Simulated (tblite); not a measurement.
Input of a run (GFN2-xTB geometry optimisation, gas phase (tblite 0.8.0)), started from a force field or distance geometry:
```
{"job": {"kind": "relax", "xc": "GFN2-xTB", "basis": "xTB"}, "charge": 0, "multiplicity": 1}
C      2.476500     0.250600    -0.370500
C      1.514500    -0.084600     0.506100
C      0.166700    -0.640600     0.171900
F      0.125600    -0.959800    -1.168300
Cl    -0.114200    -2.156400     1.089000
C     -1.020400     0.306300     0.487800
C     -2.169100     0.310500    -0.493500
S     -1.106000     1.278700     1.878800
H      3.434500     0.630000    -0.035400
H      2.307500     0.154900    -1.436200
H      1.742300     0.017700     1.573500
H     -2.564400    -0.713300    -0.584200
H     -2.991000     0.968100    -0.170600
H     -1.803300     0.637600    -1.470600
```

Output (eV, eV/Å):
```
step      E/eV     max force
  0    -713.70693    2.739
  1    -713.85003    0.985
  2    -713.88556    1.131
  3    -713.90981    0.484
  4    -713.92307    0.247
  5    -713.93004    0.269
  6    -713.94093    0.310
  7    -713.94603    0.204
  8    -713.94907    0.129
  9    -713.95124    0.111
 10    -713.95335    0.137
 11    -713.95474    0.104
 12    -713.95571    0.083
 13    -713.95657    0.074
 14    -713.95745    0.080
 15    -713.95821    0.075
 16    -713.95880    0.065
 17    -713.95932    0.062
 18    -713.95983    0.056
 19    -713.96030    0.063
 20    -713.96074    0.057
 21    -713.96120    0.065
 22    -713.96167    0.055
 23    -713.96209    0.053
 24    -713.96239    0.037
 25    -713.96259    0.055
 26    -713.96275    0.049
 27    -713.96288    0.027
 28    -713.96300    0.035
 29    -713.96316    0.036
 30    -713.96336    0.052
 31    -713.96362    0.050
 32    -713.96391    0.049
 33    -713.96423    0.052
 34    -713.96465    0.064
 35    -713.96521    0.093
 36    -713.96580    0.083
 37    -713.96632    0.060
 38    -713.96679    0.061
 39    -713.96733    0.072
 40    -713.96804    0.095
 41    -713.96876    0.071
 42    -713.96925    0.046
 43    -713.96954    0.040
 44    -713.96983    0.072
 45    -713.97025    0.089
 46    -713.97078    0.079
 47    -713.97132    0.051
 48    -713.97179    0.060
 49    -713.97223    0.083
 50    -713.97286    0.089
 51    -713.97371    0.054
 52    -713.97427    0.051
 53    -713.97462    0.045
 54    -713.97494    0.043
 55    -713.97519    0.029
 56    -713.97533    0.027
 57    -713.97541    0.021
 58    -713.97549    0.024
 59    -713.97555    0.018
 60    -713.97560    0.016
 61    -713.97563    0.015
 62    -713.97566    0.012
 63    -713.97568    0.011
 64    -713.97571    0.011
 65    -713.97573    0.007
```

Task: Summarise the run.

Result: The energy falls by 25.9 kJ/mol over 65 L-BFGS steps, the largest force on an atom goes from 2.74 to 0.007 eV/Å, and the atoms move by 0.234 Å rms after alignment. The bond that changes most is C6=S8 (thiocarbonyl carbon to thiocarbonyl sulfur), which shortens by 0.079 Å. Bonds longer at the end by more than 0.005 Å: 1 of 13; shorter: 11. Among the angles that change most is C1–C2–H11, from 117.6° to 122.6°. Among the dihedrals that turn most is H11–C2–C3–C6, from 70° to 46°. The energy never rose by more than 1e-5 eV on the way. The first step brought 53 % of the lowering.

Task: What are the final bond lengths?

Result: C1=C2 1.320 Å, C2–C3 1.491 Å, C3–F4 1.364 Å, C3–Cl5 1.833 Å, C3–C6 1.507 Å, C6–C7 1.483 Å, C6=S8 1.620 Å, C1–H9 1.076 Å, C1–H10 1.077 Å, C2–H11 1.079 Å, C7–H12 1.091 Å, C7–H13 1.086 Å, C7–H14 1.091 Å. Numbering counts from 1 in the input's order; the species is `C=C[C@@](F)(Cl)C(C)=S`.

Its GFN2-xTB frequencies are all real (lowest 40 cm⁻¹). One conformer, not necessarily the lowest.

All values are computed, not measured.

Wall-clock times with 14 atoms in the input: GFN2-xTB harmonic vibrations run, 0.68 s; GFN2-xTB geometry optimisation, 0.72 s. They ran on one thread of Intel Xeon at 2.7 GHz. This isn't a like-for-like benchmark. The hosts were shared with other jobs, which can slow a run.
